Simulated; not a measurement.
Fe2+, configuration [Ar] 3d6. Calculated with a radial shooting solver on a logarithmic mesh with Libxc functionals: scalar-relativistic Kohn-Sham, PBE, spin-unpolarised, spherical densities, point nucleus.

Normalised radial functions P(r) = r R(r), r in bohr:

r	1s	2s	3s
0.004521	1.0919	0.3324	0.1261
0.005793	1.3477	0.4096	0.1554
0.007364	1.6375	0.4967	0.1883
0.009437	1.9795	0.5982	0.2267
0.012	2.3445	0.7046	0.2669
0.01537	2.7404	0.8156	0.3085
0.01954	3.1139	0.9122	0.3444
0.02484	3.4371	0.9798	0.3688
0.03184	3.6621	0.9921	0.3710
0.04047	3.7132	0.9153	0.3381
0.05186	3.5394	0.7080	0.2535
0.06593	3.1304	0.3572	0.1128
0.08382	2.5179	-0.1424	-0.0842
0.1074	1.7726	-0.7691	-0.3233
0.1365	1.0822	-1.3807	-0.5369
0.175	0.5314	-1.8627	-0.6555
0.2224	0.2087	-2.0376	-0.5851
0.2828	0.0604	-1.8610	-0.2847
0.3624	0.0112	-1.3860	0.2251
0.4606	0.0013	-0.8358	0.7639
0.5903	0.0001	-0.3793	1.1555
0.7504	0.0000	-0.1290	1.2277
0.9616	0.0000	-0.0285	0.9998
1.222	0.0000	-0.0041	0.6422
1.554	0.0000	-0.0003	0.3202
1.991	0.0000	0.0000	0.1152
2.532	0.0000	0.0000	0.0301
3.244	0.0000	0.0000	0.0048
4.124	0.0000	0.0000	0.0005

1s: eigenvalue -7017.6 eV, 0 radial nodes, <r> = 0.0585 bohr, 90 % of the charge inside 0.104 bohr. 2s: eigenvalue -837.92 eV, 1 radial node at r = 0.0788 bohr, <r> = 0.267 bohr, 90 % of the charge inside 0.414 bohr. 3s: eigenvalue -112.47 eV, 2 radial nodes at r = 0.0762, 0.327 bohr, <r> = 0.811 bohr, 90 % of the charge inside 1.22 bohr.

Run time: the calculation behind this needed 0.07 s on one thread (processor not recorded).
